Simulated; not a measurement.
Input (PBE0/STO-3G):

Input:
```yaml
crystal:
  periodic: [false, false, false]
  atoms:
    - {symbol: F, position_ang: [-1.55803598, -1.01360056, -0.02059180]}
    - {symbol: C, position_ang: [-0.85470957, 0.02550051, -0.01885510]}
    - {symbol: F, position_ang: [-1.49425997, 1.10466670, -0.04674259]}
    - {symbol: Br, position_ang: [0.93139774, -0.02778852, 0.02054686]}
basis:
  gaussian:
    orbitals: STO-3G
hamiltonian:
  xc: {name: PBE0}
total_charge: 1
```

End of the output:

```
integrals: 0.01 GiB planned
397 factors; integrals over basis functions are off by at most 3.1e-5 eV
mean field: 0.10 GiB planned
mean field evaluation 1: about -75637.6487 eV, gradient 3.1e1 eV
mean field evaluation 2: about -75635.7390 eV, gradient 4.3e1 eV
mean field evaluation 4: about -75640.5348 eV, gradient 4.9e-1 eV
mean field evaluation 8: about -75640.5439 eV, gradient 1.5e-3 eV
mean field -75640.54386669 eV, -2779.7387160987 hartree, gradient 4.3e-5 eV, S^2 0.000000; 0 other end points of the search recorded, 0 dependent functions left out
reference -75640.54387295 eV, -2779.7387163287 hartree; 29, 29 occupied and 4, 4 virtual orbitals, 397 factors
Total energy: -75640.54387295 eV, -2779.7387163287 hartree
```
